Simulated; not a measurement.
One composition, many first guesses: SiH(SiH3)3. Multiplicity 1 throughout.

The numbers are results of PBE0/def2-TZVP, restricted as run, not measurements.

```
                                          start                                                                                                 first stationary point          final structure  point group  ΔE (kcal/mol)
-  --------------------------------------------  ---------------------------------------------------------------------------------------------------------------------  -----------------------  -----------  -------------
A              square planar, trans H/Si, Si/Si                                                                                                                minimum  same bonds, tetrahedral          C3v            0.0
B                                   tetrahedral  first-order saddle (Cs; tetrahedral; against the end: another conformation, H–Si–Si–Si torsions 1/59° against 58/59°)  same bonds, tetrahedral          C3v            0.0
C                            seesaw, trans H/Si                                                                                                                minimum  same bonds, tetrahedral          C3v            0.0
D              square planar, trans H/Si, Si/Si                                                                                                                minimum  same bonds, tetrahedral          C3v            0.0
E  square pyramidal with the centre at the apex                                                                                                                minimum  same bonds, tetrahedral          C3v            0.0
F  square pyramidal with the centre at the apex                                                                                                                minimum  same bonds, tetrahedral          C3v            0.0
G        trigonal monopyramidal, Si at the apex                                                                                                                minimum  same bonds, tetrahedral          C3v            0.0
```

A symmetric start tends to keep its symmetry and may stop on a saddle point; such points were followed down their imaginary modes. ΔE is the electronic energy of the final structure above the lowest one found. Bonds are judged by distance (1.2 times the sum of covalent radii, 1.32 for bridging hydrogen, 1.5 where pieces are held stiffly; atoms across a flat four-ring of two O, N, S or halogen bridges, and doubly bridged s-block atoms, are not joined). These are local relaxations, not a global search.
